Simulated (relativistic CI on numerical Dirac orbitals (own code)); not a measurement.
Calculated at this level of theory: Dirac-Coulomb-Breit CI, separate exchange-only KLI orbitals for each configuration, model QED (radiative potential, 1s self-energy scaled to tabulated hydrogen-like ionisation energies up to Z = 110 and extrapolated), unscaled Slater integrals (own radial code, finite nucleus).

The strongest absorption lines from the ground level of an ion, among the configurations computed and to levels below about 1810 eV (vacuum wavelength in Å, gf): 13.577 (0.18), 21.401 (1.7), 23.434 (3.2), 48.412 (3.3), 68.863 (0.074).

Task: Which ion is it?
A. Hs40+
B. Lv48+
C. Cn44+
D. Lv50+

Result: B. Lv48+ has 68 electrons and the ground level 5s2.5p6 1S_0; the strongest line goes to 5s2.5p5.5d 1P°_1. The pattern of lines fixes the number of electrons, and along that sequence the line energies rise steadily with the charge (about as its square where n changes within one kind of shell, about linearly where n is kept but much faster in heavy ions where fine structure, which grows about as Z⁴, sets the gap, and irregularly where shells cross), which fixes Z. Configurations outside the model, such as inner-shell arrays, can give stronger lines. At this charge energies of transitions that change n are usually good to better than 1 %, and those within a shell (Δn = 0) to a few per cent.

LS names give the leading component of a level, which can be under half, so a name can repeat, a term be missing and a line seem to break the LS rules.

The calculation behind this took 2.2 s of wall time on one thread of Arm Neoverse N1. The host was shared, so the time is rough.
